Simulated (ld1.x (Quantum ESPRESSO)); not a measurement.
# Scattering properties, TM potential for americium (Am)

```json
{
  "Element": "americium (Am)",
  "Generator": "ld1.x (Quantum ESPRESSO) 7.5",
  "Type": "norm-conserving Troullier–Martins (Kleinman–Bylander form)",
  "Functional": "LDA (PZ)",
  "Relativity": "fully relativistic",
  "Frozen core": "[Rn]",
  "Valence charge": "9",
  "Reference configuration": "5f7 6d0 7s2 7p0",
  "Partial waves": "7s (bound): rc 2.70 bohr; 6d (bound, empty): rc 2.75 bohr; 5f (bound): rc 1.40 bohr; 7p (bound, empty): rc 3.85 bohr",
  "Local potential": "the p channel",
  "Core correction": "none"
}
```

Open shells are filled in proportion to 2j + 1 (rel_dist='average').

The phase is arctan(r·u′/u) with u = r·R(r), unwrapped; energies in Ry, scanned from -2 to 5 Ry. A pole is an energy at which the radial function vanishes at the test radius. The pseudo phase is shifted by a multiple of π to meet the all-electron one at the reference energy, and phase errors are pseudo minus all-electron; the curves can meet again beyond the range given. Levels narrower than the energy grid can be missing from the lists of poles.

Q: For each channel, where are the poles, and over which energies does the pseudopotential scatter like the atom?

A:

| channel | radius (bohr) | reference energy (Ry) | poles, all-electron | poles, pseudo | unbroken range about the reference energy with phases within 0.05 rad | phase error 1 Ry above the reference energy (rad) |
| --- | --- | --- | --- | --- | --- | --- |
| s | 4.22 | -0.30 | 0.31, 3.73 | 0.06, 0.73, 4.32 | below 0.0 | -3.023 |
| p1/2 | 4.22 | -0.11 | 0.88, 4.48 | 0.88, 2.80 | not even at the reference energy | -0.004 |
| p3/2 | 4.22 | -0.06 | -1.49, 1.30 | 0.88, 2.80 | not even at the reference energy | -0.117 |
| d3/2 | 4.22 | -0.12 | 0.13, 2.61 | 0.14, 3.62 | below 0.5 | +0.221 |
| d5/2 | 4.22 | -0.09 | 0.20, 2.73 | 0.22, 3.71 | below 0.6 | +0.168 |
| f5/2 | 4.22 | -0.24 | -0.22, 1.83, 4.92 | -0.22, 2.96 | -0.2 to 0.1 | +0.830 |
| f7/2 | 4.22 | -0.15 | -0.14, 1.86, 4.97 | -0.14, 3.00 | -0.2 to 0.1 | +1.105 |

Phases in the d5/2 channel:

```tsv
E (Ry)	all-electron	pseudo
-2.00	1.399	1.401
-1.52	1.372	1.374
-1.04	1.323	1.327
-0.56	1.193	1.201
-0.08	-0.825	-0.825
0.40	-1.697	-1.668
0.88	-2.002	-1.855
1.36	-3.752	-2.314
1.84	-4.506	-4.021
2.32	-4.649	-4.483
2.80	-4.721	-4.609
3.28	-4.781	-4.672
3.76	-4.862	-4.716
4.24	-5.072	-4.755
4.72	-6.867	-4.802
```

The calculation behind this took 3.7 s of wall time on one thread (processor not recorded).
